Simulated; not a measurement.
The numbers below are computed, except where a source is named.
Species: V1.25+. Configuration: [Ar] 3d(up 3, down 0.75) (fractional occupations, a model configuration).

Code: a radial shooting solver on a logarithmic mesh with Libxc functionals. Model: non-relativistic Kohn-Sham, BLYP, spin-polarised, spherical densities, point nucleus.

Energy parts (hartree):
total: -943.54354
kinetic: 942.77704
electron-nucleus: -2231.86423
Hartree: 390.64335
exchange-correlation: -45.09969

Orbitals (lengths in bohr, moments of r in powers of bohr):
orbital	occ.	eigenvalue (hartree)	<r^2>	<r^4>
1s down	1	-196.0025	0.006030	0.00009300
1s up	1	-196.0022	0.006030	0.00009300
2s up	1	-22.06948	0.1144	0.02296
2s down	1	-22.04461	0.1142	0.02287
2p up	3	-18.65334	0.09328	0.01784
2p down	3	-18.63442	0.09307	0.01774
3s up	1	-2.77838	1.068	1.865
3s down	1	-2.70532	1.072	1.883
3p up	3	-1.85760	1.250	2.775
3p down	3	-1.78605	1.259	2.836
3d up	3	-0.45706	2.804	20.83
3d down	0.75	-0.39640	3.181	28.15

The highest occupied level is 3d down at -10.787 eV. Summed over all electrons, <r^2> = 21.27 bohr^2, which gives a Langevin (diamagnetic) susceptibility term of -16.8 x 10^-6 cm^3/mol.

The run behind this needed 0.14 s (wall time) on one thread (processor not recorded).
